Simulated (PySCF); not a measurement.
## How methods differ on the excitation energy of Am

Am [Rn] 5f7 7s2 (8S) → Am [Rn] 5f6 6d1 7s2 (high-spin determinant), as a difference of total energies. Computed with PySCF 2.14 in cc-pVDZ-X2C (9s8p6d4f1g, 100 functions), with scalar relativity by spin-free X2C-1e. Correlated levels: valence: [Xe] 4f14 5d10 frozen; valence and next inner shell: [Kr] 4d10 4f14 frozen. The calculations carry no spin-orbit coupling.

```json
{"method": "UHF", "excitation energy (eV)": "1.636"}
{"method": "LDA", "excitation energy (eV)": "3.247"}
{"method": "PBE", "excitation energy (eV)": "3.107"}
{"method": "PBE0", "excitation energy (eV)": "2.802"}
{"method": "MP2 (valence)", "excitation energy (eV)": "3.007"}
{"method": "SCS-MP2 (valence)", "excitation energy (eV)": "2.423"}
{"method": "MP2 (valence and next inner shell)", "excitation energy (eV)": "3.006"}
```

Problem. Estimate what r2SCAN gives.

Solution. 2.701 eV, closest to PBE0 among the rows shown.

Problem. Estimate what SCS-MP2 (valence and next inner shell) gives.

Solution. 2.472 eV, closest to SCS-MP2 (valence) among the rows shown.

A first-order spin-orbit estimate (lowest level to lowest level, LS coupling) adds -0.992 eV.

One determinant can mix LS terms or lose the atom's symmetry, so its energy needn't be that of a pure term.
